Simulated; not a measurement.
A set of 12 reactions (substitution), with CCSD(T)/CBS values in kJ/mol:

| reaction | ΔE |
| --- | --- |
| `[SiH3]C=[Se]` + H₂S → `SC=[Se]` + SiH₄ | 5.8 |
| `CCS[SiH3]` + CH₃SH → `CSCS[SiH3]` + CH₄ | -11.8 |
| `[Li][O]C` + `NB(Cl)Cl` → `CNB(Cl)Cl` + `[Li][OH]` | -28.0 |
| `CO[SiH2]C[SiH3]` + NH₃ → `CO[SiH2]CN` + SiH₄ | 101.7 |
| `B[SiH2]OC` + `NC(O)(F)F` → `CNC(O)(F)F` + `B[SiH2]O` | -25.8 |
| `NC([SiH3])[SiH2]Cl` + CH₃OH → `COC(N)[SiH3]` + `[SiH3]Cl` | 61.0 |
| `C#CC(=C)SC` + H–F → `C=C(F)SC` + `C#C` | 69.5 |
| `C=CC(=C)[SiH3]` + `OBS` → `C=CSBO` + `C=C[SiH3]` | 37.1 |
| `[AlH2][CH2][AlH2]` + H–F → `F[CH2][AlH2]` + `[AlH3]` | 155.4 |
| `C[C@@H]1O[C@H]1C` + `[F][In]([F])[SH]` → `C[S][In]([F])[F]` + `CC1CO1` | 35.6 |
| `B[CH2][GeH2][CH3]` + `[OH][Sn]([OH])([F])[F]` → `C[O][Sn]([OH])([F])[F]` + `B[CH2][GeH3]` | 94.5 |
| `CCCC(=O)O` + `O[Si](O)(O)S` → `CCS[Si](O)(O)O` + `CC(=O)O` | 6.4 |

Calculated with an electronic-structure code (gas phase, PBE0-D4/def2-TZVP geometries, no zero-point term in ΔE). CCSD(T)/CBS adds triple-zeta CCSD(T) − MP2 to the extrapolated MP2 energy (def2 sets, frozen cores). This one scheme is used for every species. DFT in def2-TZVPP. B3LYP here is the variant with VWN-RPA as its local correlation; programs differ in this. def2 core potentials past Kr. For Ge, In, Li, Se, Sn outer-core shells are correlated without core-valence functions, which leaves a few kJ/mol of doubt a bond. Scalar relativity is left out up to krypton. Each species was taken in one conformer, which may not be the lowest.

Give the mean, mean absolute and largest difference (level minus CCSD(T)/CBS, kJ/mol) for: PBE-D4, PBE0-D4, ωB97X-V, B2PLYP, PBE, r2SCAN, PBE0, B3LYP, HF/def2-TZVPP, CCSD/def2-TZVPP, HF/def2-QZVPP, SCS-MP2/def2-QZVPP, HF/CBS(def2), MP2/CBS(def2). (Estimate.)

The program gave:
| level | mean | mean absolute | largest |
| --- | --- | --- | --- |
| PBE-D4 | -5.1 | 6.9 | -22.2 |
| PBE0-D4 | -2.3 | 3.9 | -14.9 |
| ωB97X-V | -4.9 | 7.3 | -21.0 |
| B2PLYP | -3.4 | 6.4 | -14.8 |
| PBE | -5.5 | 8.0 | -22.4 |
| r2SCAN | -3.5 | 5.7 | -20.9 |
| PBE0 | -2.7 | 5.5 | -15.2 |
| B3LYP | -6.2 | 11.2 | -26.8 |
| HF/def2-TZVPP | -4.4 | 15.0 | -36.0 |
| CCSD/def2-TZVPP | 0.3 | 5.0 | 9.1 |
| HF/def2-QZVPP | -4.2 | 15.2 | -35.8 |
| SCS-MP2/def2-QZVPP | -0.1 | 1.5 | 4.3 |
| HF/CBS(def2) | -4.2 | 15.2 | -35.7 |
| MP2/CBS(def2) | 2.6 | 6.5 | 17.2 |

The largest T1 diagnostic in the set is 0.017, for `SC=[Se]` (customary mark 0.02).

CCSD(T)/CBS is a level of theory with its own doubt, and the functionals carry their triple-zeta basis error, so these figures describe this set and don't rank the functionals.

Wall-clock times of runs on species here (2 to 15 atoms): PBE-D4/def2-TZVPP single point (46 runs), 0.2 to 6 s each on 2 to 4 threads, plus one NVIDIA H100 GPU for 3 of the runs; wB97X-V/def2-TZVPP single point (46 runs), 0.4 to 16 s each on 2 to 4 threads, plus one NVIDIA H100 GPU for 3 of the runs; PBE0-D4/def2-TZVP relaxation (46 runs), 0.6 to 84 s each on 2 to 4 threads, plus one NVIDIA H100 GPU for 4 of the runs; PBE0-D4/def2-TZVP vibrational analysis (37 runs), 1.2 s to 6.6 min each on 2 to 4 threads, plus one NVIDIA H100 GPU for one of the runs. They ran on various AMD EPYC, Arm Neoverse and Intel Xeon processors (where recorded). Some hosts and some GPUs were shared with other jobs. The program was a development build.
